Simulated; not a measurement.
Results at the PBE0-D4/def2-TZVP geometry: HOMO energy (PBE0/def2-TZVPP) -7.69 eV; HOMO–LUMO gap (PBE/def2-TZVPP) 3.20 eV; LUMO energy (B3LYP/def2-TZVPP) -2.08 eV.

Each molecule was computed in one conformer, which needn't be the lowest.

Which molecule gave them?
A. `C=C(Cl)S[SiH3]`
B. `CC=C=C(O)Cl`
C. `C/C(C=O)=C\Cl`
D. `OC1=C(CCl)C1`

C. The others give `CC=C=C(O)Cl`: -6.63, 3.86, -0.78; `C=C(Cl)S[SiH3]`: -7.02, 4.33, -0.85; `OC1=C(CCl)C1`: -6.65, 4.49, -0.25.

B3LYP here is the variant with VWN-RPA as its local correlation; programs differ in this.

Wall times of runs on species here: PBE0-D4/def2-TZVP relaxation (4 runs), 36 to 67 s each. They ran on 4 threads of Arm Neoverse V1. Shared hosts; development build.
